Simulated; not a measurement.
Reaction (formal exchange of groups at a C–C bond): `NC(=O)CCl` + `[CH3][AlH][CH3]` → `[CH3][Al]([CH3])[CH2]Cl` + `NC=O`

Computed with an electronic-structure code on PBE0-D4/def2-TZVP structures; ΔE is electronic, products minus reactants. CCSD(T)/CBS adds triple-zeta CCSD(T) − MP2 to the extrapolated MP2 energy (def2 sets, frozen cores). This one scheme is used for every species. One conformer a species, not always the lowest. Close contacts that the SMILES don't draw, and that count in the energies: Cl···Al 2.50 Å in `[CH3][Al]([CH3])[CH2]Cl`.

```json
{"species": "`NC(=O)CCl`", "HF/def2-TZVPP energy (Eh)": "-666.99512"}
{"species": "`[CH3][AlH][CH3]`", "HF/def2-TZVPP energy (Eh)": "-321.76759"}
{"species": "`[CH3][Al]([CH3])[CH2]Cl`", "HF/def2-TZVPP energy (Eh)": "-819.75918"}
{"species": "`NC=O`", "HF/def2-TZVPP energy (Eh)": "-169.01001"}
```

(1) Work out ΔE.

Largest T1 diagnostic among the species: 0.016.

Answers

(1) ΔE = (-819.75918) + (-169.01001) − (-666.99512) − (-321.76759) = -0.00648 Eh = -4.1 kcal/mol. CCSD(T)/CBS gives -6.9 kcal/mol.

In def2-TZVPP, CCSD(T) changes the Hartree–Fock value by −2.7 kcal/mol (the triples alone add −0.4 kcal/mol) and MP2 changes it by −2.8 kcal/mol.

Wall times of runs on species here (6 to 13 atoms): PBE0-D4/def2-TZVPP single point (4 runs), 0.3 to 4.4 s each; CCSD(T)/def2-TZVPP single point (4 runs), 1.8 s to 3.4 min each. They ran on 2 to 4 threads of various AMD EPYC and Arm Neoverse processors (where recorded). Some hosts were shared, so the times are rough. The program was a development build.
